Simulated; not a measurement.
Computed with an electronic-structure code on PBE0-D4/def2-TZVP structures; ΔE is electronic, products minus reactants. CBS: MP2 limit from def2 TZ/QZ plus the TZ coupled-cluster correction, frozen cores. This one scheme is used for every species. DFT in def2-TZVPP. B3LYP here is the variant with VWN-RPA as its local correlation; programs differ in this. Elements past krypton have def2 core potentials. For I outer-core shells are correlated without core-valence functions, which leaves a few kJ/mol of doubt a bond. One conformer a species, not always the lowest.

Reaction (ligand exchange at the Si–C bond): `BC[SiH2]CC` + HI → `CC[SiH2]I` + `BC`

```
             level  ΔE (kJ/mol)  difference from CCSD(T)/CBS
            PBE-D4        -71.7                          6.0
         r2SCAN-D4        -74.9                          2.8
           PBE0-D4        -75.5                          2.2
          B3LYP-D4        -73.7                          4.0
           ωB97M-V        -72.7                          5.0
            B2PLYP        -78.4                         -0.7
            r2SCAN        -76.4                          1.3
              PBE0        -79.0                         -1.3
    MP2/def2-TZVPP        -77.3                          0.4
   CCSD/def2-TZVPP        -71.5                          6.2
CCSD(T)/def2-TZVPP        -69.5                          8.2
     HF/def2-QZVPP        -91.6                        -13.9
    MP2/def2-QZVPP        -81.9                         -4.2
SCS-MP2/def2-QZVPP        -81.3                         -3.6
     MP2/CBS(def2)        -85.5                         -7.8
    CCSD/CBS(def2)        -79.8                         -2.1
       CCSD(T)/CBS        -77.7                            0
```

Largest T1 diagnostic among the species: 0.010.

In def2-TZVPP, CCSD(T) changes the Hartree–Fock value by +22.3 kJ/mol (the triples alone add +2.1 kJ/mol) and MP2 changes it by +14.5 kJ/mol. From PBE to PBE0 (25 % exact exchange), in def2-TZVPP and without D4, ΔE moves by −3.3 kJ/mol. The D4 term adds +5.8 kJ/mol with B3LYP and +3.5 kJ/mol with PBE0; it sums over pairs of atoms, weighted by their polarisabilities, and B3LYP, whose exchange is more repulsive, gets the larger term.

CCSD(T)/CBS has its own doubt, a few kJ/mol and more with outer-core shells, so smaller differences from it don't rank the levels.

Wall times of runs on species here (2 to 16 atoms): B97M-V/def2-TZVPP single point (2 runs), 0.9 to 3.1 s each on 2 threads; PBE0-D4/def2-TZVPP single point (4 runs), 0.35 to 4.9 s each on 2 to 4 threads; r2SCAN-D4/def2-TZVPP single point (4 runs), 0.8 to 7.5 s each on 2 to 4 threads; wB97M-V/def2-TZVPP single point (4 runs), 1.2 to 19 s each on 2 to 4 threads; PBE0-D4/def2-TZVP relaxation (4 runs), 2 to 67 s each on 2 to 4 threads; CCSD(T)/def2-TZVPP single point (4 runs), 0.8 s to 21 min each on 2 to 4 threads. The processor was Arm Neoverse V1 (where recorded). Some hosts were shared, and the program was a development build.
